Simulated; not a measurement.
Several starts with the same atoms were relaxed. SiH(OH). Multiplicity 1 throughout.

Method: PBE-D3(BJ)/def2-TZVP, restricted as run.

```tsv
	start	first stationary point	final structure	point group	ΔE (kcal/mol)
A	bent 150	minimum	same bonds, bent, 94°	Cs	0.0
B	bent 90	minimum	same bonds, bent, 94°	Cs	0.0
C	linear	minimum	same bonds, bent, 98°	Cs	0.1
D	bent 120	minimum	same bonds, bent, 94°	Cs	0.0
```

Shapes and angles refer to H–Si–O; Si–O–H is bent in every start. A, B and D end as the planar trans conformer, C as the planar cis conformer. ΔE is the electronic energy of the final structure above the lowest one found. Bonds are judged by distance (1.2 times the sum of covalent radii, 1.32 for bridging hydrogen, 1.5 where pieces are held stiffly; atoms across a flat four-ring of two O, N, S or halogen bridges, and doubly bridged s-block atoms, are not joined). A few starts can't show that the lowest structure is among them.
